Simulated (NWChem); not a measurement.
Molecule: GaH₂SClF₂; SMILES of its parts S.[F][Ga]([F])[Cl]

```xyz
7

Ga     0.3911     0.1711     0.1209
F      1.7310    -0.1119     1.2315
F      0.6754    -0.2652    -1.5789
Cl    -0.9867     1.7907     0.5026
S     -1.1262    -1.8603     0.4406
H     -2.2170    -1.0669     0.2284
H     -0.9237    -2.0443    -0.8989
```
Atoms are numbered in this order, from 1.

All runs: NWChem. Pople sets run with spherical d functions. Coordinates come from a PBE-D3(BJ)/def2-SVP optimisation. Static field.

```json
[
 {"level": "B3LYP/6-31G*", "basis functions": "100", "isotropic polarisability (bohr³)": "49.7", "anisotropy (bohr³)": "15.2", "relative time": "1"},
 {"level": "B3LYP/def2-SVP", "basis functions": "106", "isotropic polarisability (bohr³)": "46.9", "anisotropy (bohr³)": "13.2", "relative time": "1"},
 {"level": "B3LYP/def2-SVPD", "basis functions": "154", "isotropic polarisability (bohr³)": "63.5", "anisotropy (bohr³)": "15.5", "relative time": "3"},
 {"level": "B3LYP/aug-cc-pVDZ", "basis functions": "154", "isotropic polarisability (bohr³)": "63.3", "anisotropy (bohr³)": "15.5", "relative time": "10"}
]
```

Relative times are rough (shared machine, one core).
